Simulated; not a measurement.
Reactions of `C[O][SnH]([Cl])[S]C`.

Gas-phase electronic energies from the program, PBE0-D4/def2-TZVP geometries. CCSD(T)/CBS is the MP2 limit (def2-TZVPP, def2-QZVPP) plus CCSD(T) − MP2 in def2-TZVPP, frozen cores. This one scheme is used for every species. Functionals use def2-TZVPP. B3LYP here is the variant with VWN-RPA as its local correlation; programs differ in this. Triplets are unrestricted, without spin–orbit coupling. def2 core potentials past Kr. For Sn outer-core shells are correlated without core-valence functions, which leaves a few kJ/mol of doubt a bond. Each species was taken in one conformer, which may not be the lowest.

| reaction | B3LYP-D4 (kJ/mol) | PBE-D4 (kJ/mol) | CCSD(T)/CBS(def2) (kJ/mol) |
| --- | --- | --- | --- |
| `C[O][SnH]([Cl])[S]C` + CH₃OH → `C[O][SnH]([Cl])[O]C` + CH₃SH | 41 | 46 | 39 |
| `C[O][SnH]([Cl])[S]C` → `C[O][Sn]([CH3])([SH])[Cl]` | -55 | -53 | -61 |
| `C[O][SnH]([Cl])[S]C` → `[CH2]` (triplet) + `C[O][SnH]([SH])[Cl]` | 415 | 429 | 421 |
| `C[O][SnH]([Cl])[S]C` → `C[S][Sn][Cl]` + CH₃OH | -34 | -31 | -5 |
| `C[O][SnH]([Cl])[S]C` + H₂ → `C[S][SnH2][Cl]` + CH₃OH | 9 | 8 | 12 |
| `C[O][SnH]([Cl])[S]C` + H₂ → `C[O][SnH2][S]C` + HCl | 88 | 87 | 89 |
| `C[O][SnH]([Cl])[S]C` + `CN[SiH2]N` → `CN[SiH2]NC` + `C[O][SnH]([SH])[Cl]` | 23 | 24 | 26 |
| `C[O][SnH]([Cl])[S]C` + silanol → `C[O][SnH]([Cl])[O][SiH3]` + CH₃SH | 20 | 29 | 17 |
| `C[O][SnH]([Cl])[S]C` + H–F → `C[S][SnH]([F])[Cl]` + CH₃OH | -37 | -36 | -28 |
| `C[O][SnH]([Cl])[S]C` → `C[O][Sn][S]C` + HCl | 51 | 55 | 77 |

Largest T1 diagnostic: 0.016, for `C[O][Sn][S]C`.

Wall times of runs on species here (2 to 15 atoms): PBE-D4/def2-TZVPP single point (19 runs), 0.1 to 6.5 s each on 2 to 4 threads, plus one NVIDIA H100 GPU for 5 of the runs; PBE0-D4/def2-TZVP relaxation (19 runs), 0.15 s to 3 min each on 2 to 4 threads, plus one NVIDIA H100 GPU for 6 of the runs. They ran on various AMD EPYC, Arm Neoverse and Intel Xeon processors (where recorded). Some hosts and some GPUs were shared, and the program was a development build.
